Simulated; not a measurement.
`CC(C)O[SiH]` + `[NH2][Zr]([F])([F])[F]` → `CC(C)[NH][Zr]([F])([F])[F]` + `O[SiH]`  (substitution at a C–O bond)

Gas-phase electronic energies from the program, PBE0-D4/def2-TZVP geometries. CBS: MP2 limit from def2 TZ/QZ plus the TZ coupled-cluster correction, frozen cores. This one scheme is used for every species. DFT in def2-TZVPP. Elements past krypton have def2 core potentials. For Zr outer-core shells are correlated without core-valence functions, which leaves a few kJ/mol of doubt a bond. Each species was taken in one conformer, which may not be the lowest.

```json
{"level": "PBE-D4", "ΔE (kcal/mol)": "-1.5", "difference from CCSD(T)/CBS": "1.6"}
{"level": "revPBE-D4", "ΔE (kcal/mol)": "-1.5", "difference from CCSD(T)/CBS": "1.6"}
{"level": "B97M-V", "ΔE (kcal/mol)": "-1.1", "difference from CCSD(T)/CBS": "2.0"}
{"level": "r2SCANh-D4", "ΔE (kcal/mol)": "-1.5", "difference from CCSD(T)/CBS": "1.6"}
{"level": "r2SCAN0-D4", "ΔE (kcal/mol)": "-1.7", "difference from CCSD(T)/CBS": "1.4"}
{"level": "ωB97X-V", "ΔE (kcal/mol)": "-1.5", "difference from CCSD(T)/CBS": "1.6"}
{"level": "ωB97M-V", "ΔE (kcal/mol)": "-1.8", "difference from CCSD(T)/CBS": "1.3"}
{"level": "PBE-QIDH", "ΔE (kcal/mol)": "-2.6", "difference from CCSD(T)/CBS": "0.5"}
{"level": "r2SCAN", "ΔE (kcal/mol)": "-1.1", "difference from CCSD(T)/CBS": "2.0"}
{"level": "r2SCAN0", "ΔE (kcal/mol)": "-1.4", "difference from CCSD(T)/CBS": "1.7"}
{"level": "CAM-B3LYP", "ΔE (kcal/mol)": "0.1", "difference from CCSD(T)/CBS": "3.2"}
{"level": "HF/def2-SVP", "ΔE (kcal/mol)": "0.9", "difference from CCSD(T)/CBS": "4.0"}
{"level": "MP2/def2-SVP", "ΔE (kcal/mol)": "-4.7", "difference from CCSD(T)/CBS": "-1.6"}
{"level": "SCS-MP2/def2-TZVPP", "ΔE (kcal/mol)": "-3.2", "difference from CCSD(T)/CBS": "-0.1"}
{"level": "MP2/CBS(def2)", "ΔE (kcal/mol)": "-4.0", "difference from CCSD(T)/CBS": "-0.9"}
{"level": "CCSD/CBS(def2)", "ΔE (kcal/mol)": "-2.6", "difference from CCSD(T)/CBS": "0.5"}
{"level": "CCSD(T)/CBS", "ΔE (kcal/mol)": "-3.1", "difference from CCSD(T)/CBS": "0"}
```

Largest T1 diagnostic among the species: 0.017.

In def2-TZVPP, CCSD(T) changes the Hartree–Fock value by −4.8 kcal/mol (the triples alone add −0.5 kcal/mol) and MP2 changes it by −5.7 kcal/mol. Leaving LDA and LC-ωPBE aside and taking each functional with its dispersion term where it has one, the values, not all of them listed here, spread over 2.3 kcal/mol, from PBE-QIDH to BLYP-D4. LDA lies −1.7 kcal/mol from PBE without D4.

CCSD(T)/CBS has its own doubt, a few kJ/mol and more with outer-core shells, so smaller differences from it don't rank the levels.

Wall-clock times of runs on species here (4 to 16 atoms): revPBE-D4/def2-TZVPP single point (4 runs), 0.3 to 9.6 s each on 2 to 4 threads, plus one NVIDIA H100 GPU for one of the runs; PBE0-D4/def2-TZVPP single point (4 runs), 0.3 to 8.5 s each on 2 to 4 threads, plus one NVIDIA H100 GPU for one of the runs; B97M-V/def2-TZVPP single point (4 runs), 1.1 to 12 s each on 2 to 4 threads, plus one NVIDIA H100 GPU for one of the runs; CCSD(T)/def2-TZVPP single point (4 runs), 1 s to 3.4 min each on 2 to 4 threads, plus one NVIDIA H100 GPU for one of the runs. They ran on Arm Neoverse V1 or Arm Neoverse V2 (where recorded). Some hosts and some GPUs were shared with other jobs. The program was a development build.
